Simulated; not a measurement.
Results of a calculation; reference values are marked as such.
Rf2+, 102 electrons, occupied as [Hg] 5f14 6p5 7s2 7p1 (not the ground configuration). Code: a radial shooting solver on a logarithmic mesh with Libxc functionals. Model: scalar-relativistic Kohn-Sham, PBE, spin-polarised, spherical densities, finite nucleus; open shells are filled with parallel spins first (spin-orbit coupling, left out, can overturn this in heavy ions); Fermi nuclear charge, rms radius 5.95 fm (estimated from 0.836 A^(1/3) + 0.57 fm).

Normalised radial functions P(r) = r R(r), r in bohr:

```
   r/bohr * 7s up, o 7s down, + 6d up (the largest magnitude, 0.771, reaches the edge; | marks zero, & curves that meet)
 0.002779                             + &
 0.003827                             + &
  0.00527                             + &
 0.007257                             + &
 0.009914                             +&
  0.01365                            &+
   0.0188                           & |+
  0.02589                          &  | +
  0.03566                          &  |  +
  0.04911                             &    +
  0.06762                             |  &  +
  0.09239                             |   &+
   0.1272                             |&
   0.1752                       +&    |
   0.2413                     +  &    |
   0.3323                            +|   &
   0.4576                             |       & +
   0.6251                           & |          +
   0.8609                &          + |
    1.186          +           *o     |
    1.633  +                          |           &
    2.248     +                       |                        &
    3.096              +              |                     &
     4.23                       +     |          &
    5.825                            +|  &
    8.022                             &
    11.05                             &
```

7s up: eigenvalue -23.325 eV, 6 radial nodes at r = 0.0121, 0.0514, 0.133, 0.288, 0.595, 1.34 bohr, <r> = 2.72 bohr, 90 % of the charge inside 3.85 bohr. 7s down: eigenvalue -22.506 eV, 6 radial nodes at r = 0.0121, 0.0514, 0.133, 0.288, 0.595, 1.33 bohr, <r> = 2.71 bohr, 90 % of the charge inside 3.84 bohr. 6d up (empty): eigenvalue -22.476 eV, 3 radial nodes at r = 0.131, 0.340, 0.833 bohr, <r> = 2.09 bohr, 90 % of the charge inside 3.13 bohr.

Time and hardware: the run behind this took 0.38 s on one thread (processor not recorded).
